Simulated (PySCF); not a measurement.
Screening by computed properties: pick the candidate that meets the target.

All species are isolated and taken at one optimised geometry, non-relativistic unless stated; the electronic structure was computed with PySCF and density fitting.

Dipoles, sizes and rotational constants follow the conformer. The torsions of the flexible species, by atom-mapped SMILES:
- `[Cl:1][C:2]1=[CH:3][CH:4]=[C:5]([C:6]([Cl:7])([Cl:8])[Cl:9])[SiH2:10]1`: C4–C5–C6–Cl7 -122°
- `[CH2:1]=[C:2]=[CH:3][CH2:4][c:5]1[cH:6][cH:7][n:8][cH:9][cH:10]1`: C2–C3–C4–C5 -114°, C3–C4–C5–C6 -91°
- `[CH3:1][O:2][C@@H:3]([CH3:4])[Si@@H:5]([Cl:6])[CH:7]1[CH2:8][CH2:9]1`: C1–O2–C3–C4 72°, O2–C3–Si5–Cl6 172°, C3–Si5–C7–C8 -93°

The conformers of `N#CCC1=C[C@@H]2C=C[C@H]1C2`, `CC[Si@@H]1CC[C@H](Cl)CO1` and `C=N[C@]12C=C[C@@H]3[C@H](C=C1)[C@@H]32` aren't listed.

(1) Wanted: HOMO energy between -7.6 eV and -7.4 eV (PBE0/pcSseg-1) and HOMO–LUMO gap above 6.4 eV (PBE0/pcSseg-1), at GFN2-xTB geometries. Which candidate meets both?
A. `CC[Si@@H]1CC[C@H](Cl)CO1`
B. `C=N[C@]12C=C[C@@H]3[C@H](C=C1)[C@@H]32`
C. `ClC1=CC=C(C(Cl)(Cl)Cl)[SiH2]1`
D. `CO[C@@H](C)[Si@@H](Cl)C1CC1`
E. `N#CCC1=C[C@@H]2C=C[C@H]1C2`
F. `c1cc(ccn1)CC=C=C`
G. `Cn1ccc2ccccc21`

Answers

(1) D. Computed values:
```
                               species  HOMO energy  HOMO–LUMO gap
              CC[Si@@H]1CC[C@H](Cl)CO1     -7.67 eV        8.52 eV
           CO[C@@H](C)[Si@@H](Cl)C1CC1     -7.44 eV        8.33 eV
                      c1cc(ccn1)CC=C=C     -7.27 eV        6.45 eV
         ClC1=CC=C(C(Cl)(Cl)Cl)[SiH2]1     -7.05 eV        4.61 eV
            N#CCC1=C[C@@H]2C=C[C@H]1C2     -6.76 eV        6.10 eV
C=N[C@]12C=C[C@@H]3[C@H](C=C1)[C@@H]32     -6.50 eV        6.25 eV
                        Cn1ccc2ccccc21     -5.85 eV        5.58 eV
```

Time and hardware: 7 timed runs behind this (PBE0/pcSseg-1 NMR shielding; inputs of 14 to 22 atoms) took 34 to 63 s of wall time each (median 49 s), on one thread of Arm Neoverse V2 (where recorded). Some hosts were shared with other jobs.
